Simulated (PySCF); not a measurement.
C7H7O (SMILES [CH2]c1ccc(O)cc1), doublet, geometry from GFN2-xTB.

PySCF was given this input:
```python
from pyscf import gto, scf, dft

mol = gto.M(
    atom='''
C    -2.81833807    0.03397709    0.26148815
C    -1.44794666    0.01348822    0.13373045
C    -0.73747723   -1.19644166   -0.11732029
C     0.62360438   -1.21406958   -0.24379064
C     1.36015996   -0.02882335   -0.12811178
O     2.71076913   -0.09396390   -0.26095173
C     0.69322948    1.17480608    0.11800935
C    -0.67015173    1.20070481    0.24596333
H    -3.34723011    0.95028899    0.45078219
H    -3.39927232   -0.86602155    0.17561694
H    -1.30033477   -2.11331226   -0.20743510
H     1.15912017   -2.13115614   -0.43380630
H     3.09387677    0.78606077   -0.16017153
H     1.26685654    2.08935354    0.20678696
H    -1.17765005    2.13464818    0.43602923
''',
    basis='sto-3g',
    spin=1,
    verbose=3,
)

mf = dft.UKS(mol)
mf.xc = 'm062x'
mf.kernel()
```

**Question.** Estimate the <S^2> that M062X/STO-3G (PySCF) returns for this input.

**Answer.** 0.802

**Question.** What Mulliken (on the basis functions themselves) charges in atom order does M062X/STO-3G give?

**Answer.** C1 -0.15, C2 -0.02, C3 -0.07, C4 -0.10, C5 0.10, O6 -0.26, C7 -0.11, C8 -0.07, H9 0.07, H10 0.07, H11 0.08, H12 0.09, H13 0.23, H14 0.07, H15 0.08

**Question.** Predict the dipole moment from M062X/STO-3G.

**Answer.** 1.48 D

**Question.** Predict the nuclear repulsion energy from M062X/STO-3G.

**Answer.** 334.5119 Eh

**Question.** Give the number of basis functions at the level M062X/STO-3G.

**Answer.** 47

These values belong to the state on which the SCF converged, which isn't shown to be the lowest.

**Question.** Roughly what does it cost on one core?

**Answer.** roughly 24 core-seconds.
